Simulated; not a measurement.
The numbers below are computed, except where a source is named.
All-electron atom: Og in [Rn] 5f14 6d10 7s2 7p6 (a chosen configuration; the ground configuration is not known).

Level of theory: Dirac Kohn-Sham, PBEsol, spin-unpolarised, spherical densities, finite nucleus; Fermi nuclear charge, rms radius 6.14 fm (estimated from 0.836 A^(1/3) + 0.57 fm) (a radial shooting solver on a logarithmic mesh with Libxc functionals).

Energy parts (hartree):
| part | energy |
|---|---|
| total | -54829.8932 |
| kinetic | 83778.9702 |
| electron-nucleus | -156931.0001 |
| Hartree | 19095.0934 |
| exchange-correlation | -772.9567 |

Orbitals (lengths in bohr, moments of r in powers of bohr):
orbital  occ.  eigenvalue (hartree)      <r^2>   <1/r>
1s1/2       2             -8139.414  0.0001159   214.8
2s1/2       2             -1699.944   0.001626   58.87
2p1/2       2             -1667.633   0.001008   60.79
2p3/2       4             -1124.978   0.002154   30.63
3s1/2       2             -461.6316    0.01092   20.22
3p1/2       2             -443.5564   0.009373   20.57
3p3/2       4             -311.1100    0.01536   12.58
3d3/2       4             -280.5235    0.01116   12.47
3d5/2       6             -259.5917    0.01265   11.44
4s1/2       2             -135.8590    0.04910   8.505
4p1/2       2             -126.4773    0.04701   8.519
4p3/2       4             -88.05983    0.07069   5.820
4d3/2       4             -72.99283    0.06642   5.653
4d5/2       6             -67.19483    0.07291   5.280
4f5/2       6             -47.50921    0.06125   5.075
4f7/2       8             -45.77382    0.06405   4.938
5s1/2       2             -37.53399     0.1863   3.935
5p1/2       2             -33.13506     0.1903   3.862
5p3/2       4             -21.68256     0.2805   2.818
5d3/2       4             -15.15601     0.3087   2.623
5d5/2       6             -13.60689     0.3384   2.468
6s1/2       2              -8.02056     0.7229   1.801
6p1/2       2              -6.28819     0.7970   1.703
5f5/2       6              -5.77144     0.4237   2.139
5f7/2       8              -5.41139     0.4436   2.083
6p3/2       4              -3.54990      1.243   1.262
6d3/2       4              -1.44043      1.802   1.038
6d5/2       6              -1.18433      2.047  0.9674
7s1/2       2              -0.99297      3.657  0.7319
7p1/2       2              -0.53932      4.937  0.6269
7p3/2       4              -0.20318      10.07  0.4256

The highest occupied level is 7p3/2 at -5.529 eV. Summed over all electrons, <r^2> = 98.49 bohr^2, which gives a Langevin (diamagnetic) susceptibility term of -78 x 10^-6 cm^3/mol. The density falls to 0.001 e/bohr^3 at r = 4.85 bohr.

Cost: the calculation behind this took 0.3 s of wall time on one thread (processor not recorded).
